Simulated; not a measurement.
A set of 12 reactions (substitution), with CCSD(T)/CBS values in kJ/mol:

```csv
reaction,ΔE
`CC(C)(C)C(C#N)C#N` + HI → `CC(C)(C)I` + `N#CCC#N`,8.1
`CC1N=C[Se]1` + H–F → `FC1N=C[Se]1` + CH₄,53.3
`CC=C=C[SiH3]` + NH₃ → `CC=C=CN` + SiH₄,74.9
`C[SiH2]OC(=N)F` + `O[SiH3]` → `N=C(F)O[SiH3]` + `C[SiH2]O`,5.8
`CCCCO` + `[NH2][Ga]([NH2])[OH]` → `C[O][Ga]([NH2])[NH2]` + `CCCO`,62.6
`C[CH](C)[Cd][F]` + `[NH2][GaH][CH2]F` → `C[NH][GaH][CH2]F` + `C[CH2][Cd][F]`,33.2
`C[CH](O)[InH2]` + CH₃SH → `CS[CH](O)[InH2]` + CH₄,-29.9
`BC=N` + `C=N` → `C=NC=N` + BH₃,12.7
`C[SiH2]CCF` + `[OH][In]([SH])[O][SiH3]` → `C[O][In]([SH])[O][SiH3]` + `FCC[SiH3]`,109.2
`CC=C=C[SiH3]` + `CNN` → `CN(C)N` + `C=C=C[SiH3]`,16.9
`C/C=C/[SiH2]C` + HI → `C/C=C/I` + `C[SiH3]`,43.0
`C=[CH][Zn][CH3]` + `O=CN[SiH3]` → `C=CN([SiH3])C=O` + `[CH3][ZnH]`,33.5
```

Isolated molecules relaxed with PBE0-D4/def2-TZVP; ΔE leaves out vibrations. CCSD(T)/CBS is the MP2 limit (def2-TZVPP, def2-QZVPP) plus CCSD(T) − MP2 in def2-TZVPP, frozen cores. This one scheme is used for every species. Double bonds are as drawn, so ΔE can hold a change between cis and trans. Functionals use def2-TZVPP. B3LYP here is the variant with VWN-RPA as its local correlation; programs differ in this. def2 core potentials past Kr. For Cd, Ga, I, In, Se outer-core shells are correlated without core-valence functions, which leaves a few kJ/mol of doubt a bond. Scalar relativity is left out up to krypton. Each species was taken in one conformer, which may not be the lowest. Close contacts that the SMILES don't draw, and that count in the energies: In···S 2.82 Å in `CS[CH](O)[InH2]`.

Give the mean, mean absolute and largest difference (level minus CCSD(T)/CBS, kJ/mol) for: ωB97M-V, B2PLYP, PBE, r2SCAN, PBE0, B3LYP, HF/def2-TZVPP, MP2/def2-TZVPP, SCS-MP2/def2-TZVPP, CCSD(T)/def2-TZVPP, HF/def2-QZVPP, SCS-MP2/def2-QZVPP, HF/CBS(def2), CCSD/CBS(def2). (Estimate.)

The program gave:
```csv
level,mean,mean absolute,largest
ωB97M-V,-1.2,4.5,-16.5
B2PLYP,-3.4,4.5,-15.8
PBE,-6.5,6.8,-24.2
r2SCAN,-5.0,5.3,-23.4
PBE0,-3.4,5.1,-17.0
B3LYP,-5.7,7.8,-27.0
HF/def2-TZVPP,-2.9,10.2,30.5
MP2/def2-TZVPP,1.1,2.7,7.0
SCS-MP2/def2-TZVPP,-0.7,2.5,7.5
CCSD(T)/def2-TZVPP,-0.7,3.2,7.0
HF/def2-QZVPP,-2.8,10.1,30.7
SCS-MP2/def2-QZVPP,-0.1,1.7,4.3
HF/CBS(def2),-2.7,10.1,30.8
CCSD/CBS(def2),1.0,1.4,7.3
```

The largest T1 diagnostic in the set is 0.016, for `[OH][In]([SH])[O][SiH3]` (customary mark 0.02).

CCSD(T)/CBS is a level of theory with its own doubt, and the functionals carry their triple-zeta basis error, so these figures describe this set and don't rank the functionals.

Wall-clock times of runs on species here (2 to 19 atoms): PBE0-D4/def2-TZVPP single point (45 runs), 0.15 to 12 s each on 2 to 4 threads, plus one NVIDIA H100 GPU for 4 of the runs; wB97M-V/def2-TZVPP single point (45 runs), 0.55 to 31 s each on 2 to 4 threads, plus one NVIDIA H100 GPU for 4 of the runs; PBE0-D4/def2-TZVP relaxation (45 runs), 0.76 s to 9 min each on 2 to 4 threads, plus one NVIDIA H100 GPU for 5 of the runs; PBE0-D4/def2-TZVP vibrational analysis (39 runs), 1.2 s to 8.5 min each on 2 to 4 threads, plus one NVIDIA H100 GPU for 2 of the runs. They ran on various AMD EPYC, Arm Neoverse and Intel Xeon processors (where recorded). Some hosts and some GPUs were shared, and the program was a development build.
